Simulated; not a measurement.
Ra1.5+, configuration [Rn] 7s(up 0.25, down 0.25) (fractional occupations, a model configuration). Method: scalar-relativistic Kohn-Sham, r2SCAN, spin-polarised, spherical densities, finite nucleus; meta-GGA in the generalised Kohn-Sham scheme; Fermi nuclear charge, rms radius 5.7211 fm; computed with a radial shooting solver on a logarithmic mesh with Libxc functionals.

Unscreened Slater integrals over Kohn-Sham orbitals (cm^-1). They are taken over the spin-up orbitals.

integral,value
"F0(7s,7s)",46609
"F0(7s,6p)",56805
"G1(7s,6p)",5860.1
"F0(7s,6s)",58266
"G0(7s,6s)",2644.6
"F0(7s,5d)",60857
"G2(7s,5d)",2406.3
"F0(6p,6p)",95472
"F2(6p,6p)",52183
"F0(6p,6s)",104260
"G1(6p,6s)",65446
"F0(6p,5d)",116820
"F2(6p,5d)",38283
"G1(6p,5d)",12207
"G3(6p,5d)",11288
"F0(6s,6s)",117300
"F0(6s,5d)",138570
"G2(6s,5d)",24912
"F0(5d,5d)",198370
"F2(5d,5d)",105010
"F4(5d,5d)",71154

Time and hardware: the run behind this took 0.26 s (wall time) on one thread (processor not recorded).
